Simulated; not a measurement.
Reaction (redistribution): `OB(O)O[SiH3]` + `C[SiH2][S][SbH2]` → `C[SiH2]SB(O)O` + `[SiH3][O][SbH2]`

Program: an electronic-structure code. Geometries: PBE0-D4/def2-TZVP. ΔE: electronic, gas phase. CBS: MP2 limit from def2 TZ/QZ plus the TZ coupled-cluster correction, frozen cores. DFT in def2-TZVPP. Elements past krypton have def2 core potentials. For Sb outer-core shells are correlated without core-valence functions, which leaves a few kJ/mol of doubt a bond. One conformer a species, not always the lowest.

`OB(O)O[SiH3]`:

Z-matrix (Å, degrees):
```
Si
O 1 1.653
H 1 1.484 2 110.7
H 1 1.484 2 110.7 3 121.9
H 1 1.482 2 106.3 3 -119.0
B 2 1.365 1 130.1 3 -60.9
O 6 1.366 2 120.9 1 180.0
O 6 1.365 2 119.4 1 -0.0
H 7 0.960 6 112.1 2 0.0
H 8 0.960 6 112.6 2 180.0
```

`C[SiH2][S][SbH2]`:

```xyz
11

C    -1.955   -1.068   -0.224
Si   -0.137   -0.667   -0.310
S     0.147    1.251    0.592
Sb    2.553    1.376    0.279
H    -2.296   -1.096    0.813
H    -2.542   -0.319   -0.759
H    -2.147   -2.044   -0.676
H     0.335   -0.642   -1.722
H     0.669   -1.693    0.408
H     2.517    2.993   -0.277
H     2.855    1.909    1.876
```

`C[SiH2]SB(O)O`:

Cartesian coordinates in Å:
```
C -0.460 0.850 1.795
Si 1.120 0.444 0.898
S 0.954 0.708 -1.231
B -0.220 -0.628 -1.649
O -0.749 -1.413 -0.671
O -0.584 -0.857 -2.943
H -1.252 0.167 1.488
H -0.773 1.874 1.578
H -0.314 0.755 2.874
H 1.576 -0.936 1.196
H 2.198 1.397 1.272
H -1.335 -2.086 -1.029
H -0.162 -0.274 -3.577
```

`[SiH3][O][SbH2]`:

Z-matrix (Å, degrees):
```
Si
O 1 1.633
H 1 1.493 2 110.9
H 1 1.488 2 110.7 3 120.0
H 1 1.486 2 109.1 3 -120.1
Sb 2 1.964 1 132.6 3 -18.8
H 6 1.714 2 93.4 1 150.3
H 6 1.716 2 94.6 1 -119.0
```

CCSD(T)/CBS gives +110.1 kJ/mol.

**Question.** Another level gave +102.2 kJ/mol. Which?
A. PBE0/def2-TZVPP
B. r2SCAN/def2-TZVPP
C. ωB97X-V/def2-TZVPP
D. HF/def2-TZVPP

**Answer.** C. ωB97X-V 102.2, r2SCAN 107.7, HF/def2-TZVPP 122.4, PBE0 112.1 kJ/mol.

Largest T1 diagnostic among the species: 0.014.

In def2-TZVPP, CCSD(T) changes the Hartree–Fock value by −14.1 kJ/mol (the triples alone add −2.7 kJ/mol) and MP2 changes it by −13.1 kJ/mol. From PBE to PBE0 (25 % exact exchange), in def2-TZVPP and without D4, ΔE moves by +7.6 kJ/mol.

CCSD(T)/CBS has its own doubt, a few kJ/mol and more with outer-core shells, so smaller differences from it don't rank the levels.

Wall-clock times of runs on species here (8 to 13 atoms): PBE0-D4/def2-TZVPP single point (4 runs), 2.5 to 3.9 s each on 2 to 4 threads, plus one NVIDIA H100 GPU for one of the runs; wB97X-V/def2-TZVPP single point (4 runs), 6.5 to 9 s each on 2 to 4 threads, plus one NVIDIA H100 GPU for one of the runs; CCSD(T)/def2-TZVPP single point (4 runs), 8.5 s to 2.4 min each on 2 to 4 threads, plus one NVIDIA H100 GPU for one of the runs; PBE0-D4/def2-TZVP vibrational analysis (2 runs), 90 s to 1.9 min each on 2 to 4 threads. They ran on various AMD EPYC, Arm Neoverse and Intel Xeon processors. The hosts and some GPUs were shared with other jobs. The program was a development build.
